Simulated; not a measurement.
The numbers below are computed, except where a source is named.
The curium ion Cm3+, configuration [Rn] 5f7 (the NIST ground configuration).

Code: a radial shooting solver on a logarithmic mesh with Libxc functionals. Model: Dirac Kohn-Sham, SOGGA, spin-unpolarised, spherical densities, finite nucleus; open shells fill j = l - 1/2 first; Fermi nuclear charge, rms radius 5.8153 fm.

Energy parts (eV):
total: -852528.72
kinetic: 1067879.77
electron-nucleus: -2220190.28
Hartree: 313638.41
exchange-correlation: -13856.61

Orbitals (lengths in bohr, moments of r in powers of bohr):
orbital  occ.  eigenvalue (eV)       <r^4>  small-component weight
1s1/2       2        -128344.6   1.562e-07                1.41e-01
2s1/2       2        -24388.36  0.00002071                3.34e-02
2p1/2       2        -23585.22  0.00001165                3.37e-02
2p3/2       4        -18848.58  0.00002369                2.79e-02
3s1/2       2        -6260.095   0.0007351                1.16e-02
3p1/2       2        -5886.641   0.0006167                1.15e-02
3p3/2       4        -4783.178    0.001033                9.84e-03
3d3/2       4        -4188.270   0.0006463                9.74e-03
3d5/2       6        -3969.838   0.0007471                9.33e-03
4s1/2       2        -1653.673     0.01460                4.26e-03
4p1/2       2        -1481.751     0.01466                4.17e-03
4p3/2       4        -1187.801     0.02329                3.52e-03
4d3/2       4        -913.5554     0.02381                3.30e-03
4d5/2       6        -860.2768     0.02698                3.15e-03
4f5/2       6        -499.0523     0.02669                2.81e-03
4f7/2       8        -484.6673     0.02834                2.75e-03
5s1/2       2        -394.6136      0.2491                1.43e-03
5p1/2       2        -325.3890      0.2925                1.33e-03
5p3/2       4        -252.1028      0.4700                1.10e-03
5d3/2       4        -150.2436      0.7566                8.93e-04
5d5/2       6        -139.3075      0.8707                8.41e-04
6s1/2       2         -79.2608       5.828                3.52e-04
6p1/2       2         -58.6480       9.069                2.85e-04
6p3/2       4         -46.4832       16.06                2.14e-04
5f5/2       6         -30.8625       5.913                4.25e-04
5f7/2       1         -29.4496       6.671                4.05e-04
6d3/2       0         -23.4725       61.61                1.10e-04
7s1/2       0         -22.9403       157.5                7.23e-05
6d5/2       0         -22.4747       71.39                1.01e-04
7p1/2       0         -17.9875       275.5                5.63e-05
7p3/2       0         -15.8509       421.8                4.75e-05

The highest occupied level is 5f7/2 at -29.450 eV. The electron density at the nucleus is 8.658e+06 e/bohr^3. For comparison, the ionisation energy in NIST's Atomic Spectra Database is 37.7 eV (semi-empirical). In exact Kohn-Sham theory the highest level is minus the ionisation energy, but local and semilocal functionals leave it too shallow, through self-interaction and a potential that decays too fast; potentials with the right tail come closer. The density falls to 0.001 e/bohr^3 at r = 3.45 bohr.

Beside tabulated values, note that spin-unpolarised runs miss the spin-polarisation part of the exchange energy of open shells.

The run behind this needed 0.22 s of wall time on one thread (processor not recorded).
